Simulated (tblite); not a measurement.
A geometry optimisation, step by step.

Species: C₄H₉FO₂S.
Numbering: `[CH3:1][C@H:2]([F:3])[CH2:4][S:5]([CH3:6])(=[O:7])=[O:8]` (hydrogens: H9, H10, H11 on C1; H12 on C2; H13, H14 on C4; H15, H16, H17 on C6)

Computed with GFN2-xTB (tblite), gas phase: L-BFGS steps from a force-field or distance-geometry start until the largest atomic force falls under 0.01 eV/Å. 9 of its 93 geometries are shown.

Step 0: E = -795.7269 eV, largest atomic force 1.327 eV/Å
```
atom  x, y, z in Å  |  force x, y, z in eV/Å
C1     -2.368    0.493   -0.358   -1.189   0.136  -0.215
C2     -0.880    0.526   -0.141   -0.316  -0.356   0.635
F3     -0.280    0.818   -1.323    0.404   0.421  -0.780
C4     -0.358   -0.817    0.312   -0.975  -0.764   0.475
S5      1.310   -0.721    0.934    0.792  -0.095   0.426
C6      2.269   -0.133   -0.451    0.784   0.445  -0.213
O7      1.348    0.292    1.966   -0.007  -0.557  -0.161
O8      1.750   -2.071    1.213   -0.237   0.593   0.239
H9     -2.911    0.273    0.571    0.287   0.072  -0.275
H10    -2.720    1.463   -0.734    0.141  -0.220   0.134
H11    -2.647   -0.257   -1.109    0.182   0.121   0.234
H12    -0.627    1.319    0.573    0.238  -0.051   0.034
H13    -0.959   -1.222    1.159    0.353   0.291  -0.588
H14    -0.352   -1.551   -0.501   -0.050   0.217   0.168
H15     2.078   -0.761   -1.311    0.002   0.023   0.022
H16     2.011    0.907   -0.644    0.045  -0.240  -0.015
H17     3.330   -0.191   -0.167   -0.454  -0.036  -0.120
```

Step 12: E = -795.8363 eV, largest atomic force 0.094 eV/Å
```
atom  x, y, z in Å  |  force x, y, z in eV/Å
C1     -2.410    0.504   -0.365    0.009   0.005   0.005
C2     -0.906    0.507   -0.135    0.032  -0.002   0.000
F3     -0.288    0.847   -1.333   -0.019  -0.002   0.048
C4     -0.383   -0.842    0.310   -0.019  -0.004  -0.004
S5      1.335   -0.717    0.936   -0.091   0.013   0.019
C6      2.313   -0.120   -0.462    0.013  -0.005   0.009
O7      1.348    0.272    1.979   -0.013   0.005  -0.063
O8      1.760   -2.048    1.268    0.020   0.021  -0.012
H9     -2.926    0.289    0.564   -0.016   0.005   0.024
H10    -2.735    1.471   -0.737    0.018   0.042   0.002
H11    -2.665   -0.252   -1.103   -0.018  -0.027  -0.005
H12    -0.602    1.276    0.588   -0.035  -0.027  -0.020
H13    -0.966   -1.223    1.143    0.034  -0.007   0.000
H14    -0.382   -1.565   -0.501    0.018   0.002  -0.006
H15     2.102   -0.750   -1.313   -0.001  -0.052  -0.043
H16     2.043    0.906   -0.663   -0.009   0.056   0.003
H17     3.355   -0.191   -0.185    0.076  -0.024   0.041
```

Step 23: E = -795.8430 eV, largest atomic force 0.042 eV/Å
```
atom  x, y, z in Å  |  force x, y, z in eV/Å
C1     -2.426    0.510   -0.358    0.007  -0.001   0.009
C2     -0.923    0.491   -0.127    0.003   0.001   0.014
F3     -0.296    0.857   -1.311    0.002   0.000   0.010
C4     -0.387   -0.860    0.293   -0.039  -0.010  -0.011
S5      1.327   -0.701    0.916   -0.033  -0.009   0.024
C6      2.339   -0.125   -0.468    0.010   0.000  -0.012
O7      1.311    0.313    1.934    0.012   0.021  -0.006
O8      1.768   -2.017    1.285    0.009  -0.011   0.012
H9     -2.947    0.316    0.574    0.003  -0.002  -0.001
H10    -2.721    1.487   -0.733   -0.012  -0.019   0.000
H11    -2.705   -0.244   -1.091    0.009   0.008   0.007
H12    -0.625    1.242    0.616    0.012   0.011   0.003
H13    -0.945   -1.256    1.137   -0.012   0.000  -0.017
H14    -0.386   -1.578   -0.522    0.022   0.011  -0.020
H15     2.146   -0.757   -1.323   -0.017  -0.027  -0.015
H16     2.091    0.905   -0.676   -0.001   0.021  -0.010
H17     3.372   -0.217   -0.157    0.024   0.005   0.014
```

Step 34: E = -795.8452 eV, largest atomic force 0.042 eV/Å
```
atom  x, y, z in Å  |  force x, y, z in eV/Å
C1     -2.429    0.511   -0.348    0.003  -0.009   0.006
C2     -0.926    0.493   -0.117   -0.004   0.012  -0.002
F3     -0.296    0.869   -1.296   -0.012   0.025  -0.008
C4     -0.390   -0.863    0.282    0.003  -0.007  -0.021
S5      1.320   -0.690    0.915    0.026   0.003  -0.001
C6      2.344   -0.137   -0.471    0.010  -0.001  -0.016
O7      1.301    0.346    1.911   -0.010  -0.004   0.024
O8      1.765   -1.997    1.310   -0.011   0.000   0.022
H9     -2.949    0.319    0.585    0.008  -0.002   0.005
H10    -2.730    1.485   -0.726    0.009  -0.022  -0.002
H11    -2.701   -0.249   -1.076   -0.015   0.018  -0.007
H12    -0.623    1.234    0.633   -0.009   0.023   0.010
H13    -0.962   -1.288    1.101    0.017   0.007   0.020
H14    -0.366   -1.556   -0.552    0.013  -0.018  -0.036
H15     2.157   -0.778   -1.321   -0.010  -0.013   0.008
H16     2.105    0.894   -0.695   -0.014  -0.011  -0.001
H17     3.373   -0.229   -0.146   -0.004  -0.001   0.000
```

Step 46: E = -795.8481 eV, largest atomic force 0.025 eV/Å
```
atom  x, y, z in Å  |  force x, y, z in eV/Å
C1     -2.433    0.507   -0.334    0.003   0.001   0.001
C2     -0.929    0.504   -0.112    0.011  -0.010   0.008
F3     -0.309    0.924   -1.283   -0.004  -0.003   0.008
C4     -0.375   -0.857    0.250    0.011  -0.006   0.006
S5      1.318   -0.676    0.924   -0.014   0.011  -0.009
C6      2.350   -0.162   -0.470    0.000  -0.002   0.007
O7      1.279    0.384    1.894    0.016  -0.011   0.003
O8      1.752   -1.974    1.363   -0.011   0.019  -0.012
H9     -2.943    0.311    0.604   -0.005  -0.005   0.001
H10    -2.743    1.478   -0.711   -0.013   0.006   0.000
H11    -2.707   -0.254   -1.060   -0.004   0.004  -0.008
H12    -0.634    1.229    0.658   -0.008   0.005  -0.003
H13    -0.954   -1.319    1.045   -0.002   0.004  -0.003
H14    -0.323   -1.520   -0.609   -0.001   0.000   0.002
H15     2.159   -0.831   -1.298    0.016  -0.010   0.004
H16     2.103    0.859   -0.725   -0.004  -0.003  -0.005
H17     3.381   -0.239   -0.147    0.008  -0.001  -0.001
```

Step 58: E = -795.8497 eV, largest atomic force 0.036 eV/Å
```
atom  x, y, z in Å  |  force x, y, z in eV/Å
C1     -2.448    0.505   -0.328    0.020   0.002  -0.002
C2     -0.942    0.516   -0.104   -0.007  -0.004   0.009
F3     -0.325    0.957   -1.268   -0.002  -0.006   0.023
C4     -0.371   -0.842    0.243   -0.014   0.006  -0.016
S5      1.321   -0.667    0.923   -0.002   0.000  -0.012
C6      2.368   -0.182   -0.472    0.001  -0.004  -0.009
O7      1.297    0.399    1.886   -0.004  -0.001  -0.006
O8      1.734   -1.968    1.370    0.009   0.014   0.004
H9     -2.955    0.281    0.605    0.005   0.002  -0.036
H10    -2.767    1.483   -0.682   -0.007  -0.020   0.016
H11    -2.715   -0.239   -1.075    0.012   0.009   0.018
H12    -0.664    1.238    0.674    0.019  -0.012  -0.003
H13    -0.949   -1.328    1.024    0.018   0.022  -0.012
H14    -0.301   -1.490   -0.627   -0.024   0.003   0.002
H15     2.212   -0.894   -1.272    0.004  -0.006   0.003
H16     2.103    0.820   -0.780   -0.012  -0.013   0.010
H17     3.395   -0.221   -0.129   -0.014   0.009   0.011
```

Step 69: E = -795.8519 eV, largest atomic force 0.034 eV/Å
```
atom  x, y, z in Å  |  force x, y, z in eV/Å
C1     -2.455    0.504   -0.320    0.006   0.003  -0.009
C2     -0.951    0.533   -0.089   -0.022   0.001   0.006
F3     -0.337    1.006   -1.242    0.004  -0.012   0.026
C4     -0.370   -0.828    0.228   -0.012   0.007  -0.009
S5      1.320   -0.660    0.912    0.016   0.000   0.000
C6      2.385   -0.210   -0.478    0.003   0.000  -0.020
O7      1.301    0.422    1.857   -0.015   0.006   0.015
O8      1.720   -1.956    1.385   -0.010  -0.005   0.007
H9     -2.967    0.237    0.601    0.027   0.007  -0.020
H10    -2.797    1.484   -0.643    0.013  -0.006   0.012
H11    -2.701   -0.222   -1.092    0.000   0.006   0.008
H12    -0.677    1.238    0.705   -0.005   0.001   0.000
H13    -0.941   -1.329    1.004   -0.003  -0.002  -0.010
H14    -0.308   -1.457   -0.656    0.005  -0.018   0.009
H15     2.285   -0.972   -1.239    0.001   0.006   0.003
H16     2.086    0.763   -0.844    0.006  -0.016  -0.004
H17     3.399   -0.186   -0.098   -0.014   0.021  -0.013
```

Step 80: E = -795.8533 eV, largest atomic force 0.033 eV/Å
```
atom  x, y, z in Å  |  force x, y, z in eV/Å
C1     -2.454    0.505   -0.319   -0.013   0.009  -0.011
C2     -0.953    0.540   -0.079    0.007  -0.010   0.016
F3     -0.326    1.036   -1.215   -0.027  -0.001   0.002
C4     -0.372   -0.823    0.221    0.027  -0.015   0.012
S5      1.318   -0.657    0.909    0.004   0.003   0.005
C6      2.389   -0.226   -0.485    0.000   0.004  -0.005
O7      1.299    0.434    1.845    0.005   0.006  -0.004
O8      1.708   -1.950    1.398    0.011  -0.003  -0.007
H9     -2.964    0.205    0.591    0.005   0.002   0.000
H10    -2.804    1.490   -0.612   -0.005   0.028  -0.014
H11    -2.691   -0.200   -1.112   -0.002  -0.004  -0.017
H12    -0.693    1.233    0.731    0.013   0.010   0.009
H13    -0.943   -1.329    0.994    0.001  -0.016  -0.001
H14    -0.307   -1.445   -0.667    0.000  -0.007  -0.003
H15     2.337   -1.028   -1.210   -0.003   0.000   0.014
H16     2.055    0.713   -0.905   -0.008  -0.008   0.006
H17     3.395   -0.134   -0.094   -0.014   0.002  -0.002
```

Step 92: E = -795.8544 eV, largest atomic force 0.010 eV/Å
```
atom  x, y, z in Å  |  force x, y, z in eV/Å
C1     -2.454    0.513   -0.322    0.000  -0.001  -0.002
C2     -0.956    0.539   -0.065   -0.001   0.002   0.005
F3     -0.324    1.051   -1.191    0.000  -0.009   0.004
C4     -0.370   -0.827    0.223   -0.005   0.002  -0.002
S5      1.321   -0.655    0.910   -0.001  -0.003   0.001
C6      2.384   -0.235   -0.492   -0.002   0.002   0.002
O7      1.304    0.442    1.838   -0.001  -0.002  -0.004
O8      1.716   -1.944    1.405   -0.004  -0.001   0.003
H9     -2.975    0.190    0.574   -0.002   0.001  -0.001
H10    -2.797    1.508   -0.593    0.003   0.001   0.000
H11    -2.682   -0.169   -1.138   -0.003  -0.005  -0.001
H12    -0.699    1.222    0.755    0.004   0.003   0.004
H13    -0.940   -1.345    0.989    0.005   0.003  -0.002
H14    -0.301   -1.440   -0.670    0.001   0.005  -0.001
H15     2.375   -1.072   -1.178    0.004   0.002   0.002
H16     2.013    0.667   -0.957   -0.004   0.003  -0.002
H17     3.380   -0.079   -0.096    0.005  -0.002  -0.004
```

Q: Summarise the path.

A: The energy falls by 12.30 kJ/mol from step 0 to step 92; nine tenths of that is first reached at step 20. It falls at every step. The largest force goes from 1.327 to 0.010 eV/Å. Among the bonds C4–S5 changes most, from 1.783 to 1.832 Å; the atoms move by 0.216 Å rms after alignment.

Q: Follow the three bonds and two angles with the largest change from start to end.

A: 
| step | E above end (kJ/mol) | largest force (eV/Å) | C4–S5 (Å) | C2–F3 (Å) | C4–H13 (Å) | O7–S5–O8 (°) | C4–C2–H12 (°) |
| --- | --- | --- | --- | --- | --- | --- | --- |
| 0 | 12.30 | 1.327 | 1.783 | 1.357 | 1.114 | 120.5 | 111.6 |
| 4 | 2.86 | 0.211 | 1.823 | 1.393 | 1.085 | 118.3 | 110.9 |
| 8 | 2.02 | 0.112 | 1.827 | 1.387 | 1.086 | 117.8 | 110.0 |
| 12 | 1.74 | 0.094 | 1.832 | 1.390 | 1.087 | 117.8 | 109.5 |
| 16 | 1.43 | 0.070 | 1.831 | 1.388 | 1.085 | 118.0 | 109.4 |
| 20 | 1.21 | 0.058 | 1.834 | 1.389 | 1.087 | 118.1 | 109.3 |
| 24 | 1.08 | 0.039 | 1.830 | 1.389 | 1.086 | 117.9 | 109.1 |
| 28 | 1.01 | 0.040 | 1.833 | 1.389 | 1.086 | 117.9 | 109.3 |
| 32 | 0.93 | 0.034 | 1.831 | 1.389 | 1.087 | 117.9 | 109.2 |
| 36 | 0.83 | 0.046 | 1.833 | 1.389 | 1.086 | 118.1 | 109.1 |
| 40 | 0.68 | 0.037 | 1.831 | 1.389 | 1.087 | 117.7 | 109.4 |
| 44 | 0.62 | 0.020 | 1.831 | 1.389 | 1.086 | 117.8 | 109.3 |
| 48 | 0.59 | 0.022 | 1.831 | 1.389 | 1.086 | 117.8 | 109.1 |
| 52 | 0.56 | 0.020 | 1.831 | 1.389 | 1.085 | 117.8 | 109.2 |
| 56 | 0.49 | 0.037 | 1.833 | 1.389 | 1.086 | 117.9 | 109.2 |
| 60 | 0.41 | 0.034 | 1.831 | 1.389 | 1.086 | 117.8 | 109.5 |
| 64 | 0.32 | 0.036 | 1.833 | 1.389 | 1.085 | 117.8 | 109.5 |
| 68 | 0.25 | 0.049 | 1.831 | 1.390 | 1.086 | 117.8 | 109.4 |
| 72 | 0.19 | 0.026 | 1.832 | 1.389 | 1.086 | 117.9 | 109.4 |
| 76 | 0.15 | 0.025 | 1.830 | 1.389 | 1.086 | 117.8 | 109.5 |
| 80 | 0.11 | 0.033 | 1.832 | 1.389 | 1.086 | 117.7 | 109.4 |
| 84 | 0.05 | 0.039 | 1.831 | 1.389 | 1.086 | 117.8 | 109.3 |
| 88 | 0.01 | 0.014 | 1.832 | 1.389 | 1.086 | 117.8 | 109.2 |
| 92 | 0.00 | 0.010 | 1.832 | 1.389 | 1.086 | 117.8 | 109.2 |

Run on Arm Neoverse V1, one thread, shared host.
